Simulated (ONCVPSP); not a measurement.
# Building the ONCV potential for indium (LDA (Perdew-Wang 92), scalar-relativistic).

ONCVPSP 4.0.1 input, shortened (lines: element, Z, core and valence counts, functional; n l f; lmax; l rc ep ncon nbas qcut; lloc lpopt rc5 dvloc0; l nproj debl; icmod fcfact rcfact), LDA (Perdew-Wang 92), scalar-relativistic:

```
  In 49.00    9    2  -001012      upf
    1    0    2.00
    2    0    2.00
    2    1    6.00
    3    0    2.00
    3    1    6.00
    3    2   10.00
    4    0    2.00
    4    1    6.00
    4    2   10.00
    5    0    2.00
    5    1    1.00
    1
    0    1.70    0.00    4    8    4.80
    1    2.90    0.00    4    8    3.40
    4    5    1.10   -1.00
    0    2    3.00
    1    3    2.80
    1    0.30    0.00
```

All-electron outer shells of the reference configuration (LDA (PZ), scalar-relativistic, ld1.x):

| shell | level (eV) | outermost node (bohr) | outermost maximum (bohr) |
| --- | --- | --- | --- |
| 4p | -78.05 | 0.42 | 0.82 |
| 4d | -18.71 | 0.40 | 0.94 |
| 5s | -8.49 | 1.02 | 2.13 |
| 5p | -2.70 | 1.14 | 2.85 |

Task: Does this generation succeed?

Result: No. ONCVPSP 4.0.1 stopped with "optimize: ERROR ps0norm > uunorm, code will stop": the continuity conditions at rc already need more norm inside rc than the all-electron wave has, so norm conservation cannot be met. It happened in the s channel.

Time and hardware: the ONCVPSP run behind this lasted 0.25 s of wall time on one thread (processor not recorded).
